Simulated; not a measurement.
Born–Oppenheimer molecular dynamics of C$_{2}$H$_{7}$AlBrF (12 atoms, charge 0, multiplicity 1). It starts at the highest image of a converged band, a first-order saddle point between two minima.

These are results of an electronic-structure code, RKS PBE0-D4/def2-SVP, not measurements.

```yaml
ensemble: NVE (velocity Verlet)
time_step: 0.5 fs
steps_asked: 200
starting_velocities_drawn_for: 300 K
seed: 9827
```

First frame:

```xyz
12
Properties=species:S:1:pos:R:3
Al 0.013 0.258 -0.127
F 0.008 0.073 1.660
C 1.762 -0.081 -0.901
H 1.927 -1.161 -1.055
H 1.866 0.404 -1.885
H 2.574 0.290 -0.257
C -1.750 0.003 -0.900
H -1.977 -1.069 -1.027
H -2.540 0.437 -0.267
H -1.824 0.469 -1.896
Br 0.076 2.724 0.836
H 0.042 1.410 1.705
```

Q: What does the run give?

A: The run went to its last step.

```yaml
steps_done: 200
time_covered: 100 fs
mean_temperature_over_the_second_half: 253 K
spread_of_the_potential_energy_over_the_second_half: 5.4 meV per atom
mean_potential_energy_of_the_second_half_above_the_start: 5.2 meV per atom
```

The conserved energy stayed within 0.2 meV per atom of its start (net change 0.029 meV per atom), so the integration is sound. A run of 0.1 ps of so small a system gives no equilibrium averages. The orbitals stay closed-shell, which can raise the energy where a bond breaks towards radicals; this wasn't checked here.

Q: What happens to the structure?

A: Between its relaxed ends the band would form F2–H12 and break Br11–H12. These pairs go: F2–H12 1.34 → 0.93 Å, Br11–H12 1.58 → 2.52 Å. In the last frame they stand as after the step (other bonds may differ from the relaxed reactants and products). Also parted: Al1–F2 1.80 → 2.27 Å. It ends as C2H6AlBr + FH. Pairs count as bonded within 1.25 times the sum of covalent radii (0.12 Å more for H–H). This is one draw of velocities; another would differ in detail.

Q: How do temperature and energy run in time?

A: 
```json
{"time (fs)": "0", "T (K)": "300", "potential energy less start (eV)": "0.000", "conserved less start (meV/atom)": "0.00"}
{"time (fs)": "8", "T (K)": "146", "potential energy less start (eV)": "0.201", "conserved less start (meV/atom)": "0.18"}
{"time (fs)": "16", "T (K)": "198", "potential energy less start (eV)": "0.133", "conserved less start (meV/atom)": "0.03"}
{"time (fs)": "24", "T (K)": "167", "potential energy less start (eV)": "0.174", "conserved less start (meV/atom)": "0.19"}
{"time (fs)": "32", "T (K)": "172", "potential energy less start (eV)": "0.165", "conserved less start (meV/atom)": "0.03"}
{"time (fs)": "40", "T (K)": "143", "potential energy less start (eV)": "0.206", "conserved less start (meV/atom)": "0.17"}
{"time (fs)": "48", "T (K)": "246", "potential energy less start (eV)": "0.071", "conserved less start (meV/atom)": "0.05"}
{"time (fs)": "56", "T (K)": "249", "potential energy less start (eV)": "0.068", "conserved less start (meV/atom)": "0.17"}
{"time (fs)": "64", "T (K)": "305", "potential energy less start (eV)": "-0.005", "conserved less start (meV/atom)": "0.05"}
{"time (fs)": "72", "T (K)": "297", "potential energy less start (eV)": "0.006", "conserved less start (meV/atom)": "0.14"}
{"time (fs)": "80", "T (K)": "292", "potential energy less start (eV)": "0.012", "conserved less start (meV/atom)": "0.07"}
{"time (fs)": "88", "T (K)": "172", "potential energy less start (eV)": "0.167", "conserved less start (meV/atom)": "0.15"}
{"time (fs)": "96", "T (K)": "202", "potential energy less start (eV)": "0.128", "conserved less start (meV/atom)": "0.07"}
```

Run time: 7.9 min on 4 threads of Arm Neoverse V1, on a shared host, peak memory 0.34 GiB.
